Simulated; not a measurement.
Reactions of C2H7BBrN (`CCB(N)Br`).

Computed with an electronic-structure code on PBE0-D4/def2-TZVP structures; ΔE is electronic, products minus reactants. CCSD(T)/CBS adds triple-zeta CCSD(T) − MP2 to the extrapolated MP2 energy (def2 sets, frozen cores). This one scheme is used for every species. DFT in def2-TZVPP. For Br outer-core shells are correlated without core-valence functions, which leaves a few kJ/mol of doubt a bond. Scalar relativity is left out up to krypton. Each species was taken in one conformer, which may not be the lowest.

```tsv
reaction	r2SCAN-D4 (kJ/mol)	PBE-D4 (kJ/mol)	CCSD(T)/CBS(def2) (kJ/mol)
`CCB(N)Br` → `NBBr` + `C=C`	155	153	146
`CCB(N)Br` + CH₃OH → `COB(N)Br` + `CC`	-121	-112	-114
`CCB(N)Br` + NH₃ → `CCB(N)N` + HBr	4	5	8
`CCB(N)Br` + `O[SiH3]` → `NB(Br)O[SiH3]` + `CC`	-123	-114	-118
`CCB(N)Br` + NH₃ → `NB(N)Br` + `CC`	-90	-85	-83
```

Largest T1 diagnostic: 0.011, for `C=C`.

Wall times of runs on species here: PBE0-D4/def2-TZVP vibrational analysis (11 runs), 3.5 s to 3.4 min each. They ran on 2 to 4 threads of various AMD EPYC and Arm Neoverse processors (where recorded). Some shared hosts; development build.
